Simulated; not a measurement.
Results of a calculation; reference values are marked as such.
Question: Species: Am80+. Configuration: [Ne] 3s2 3p3. Code: a radial shooting solver on a logarithmic mesh with Libxc functionals. Model: non-relativistic Kohn-Sham, LDA (Slater exchange, Perdew-Wang correlation), spin-unpolarised, spherical densities, point nucleus; relativity is left out, which matters for an element this heavy. Some entries of the table are withheld. Estimate them.

orbital  occ.  eigenvalue (eV)  r(max) (bohr)
1s          2        -114719.9            (1)
2s          2              (2)        0.05681
2p          6              (3)            (4)
3s          2              (5)         0.1468
3p          3        -10607.90         0.1366

Answer: 
(1) 1s r(max) (bohr): 0.01057
(2) 2s eigenvalue (eV): -25796.30
(3) 2p eigenvalue (eV): -25304.27
(4) 2p r(max) (bohr): 0.04391
(5) 3s eigenvalue (eV): -10796.44

Time and hardware: the calculation behind this took 0.04 s on one thread (processor not recorded).
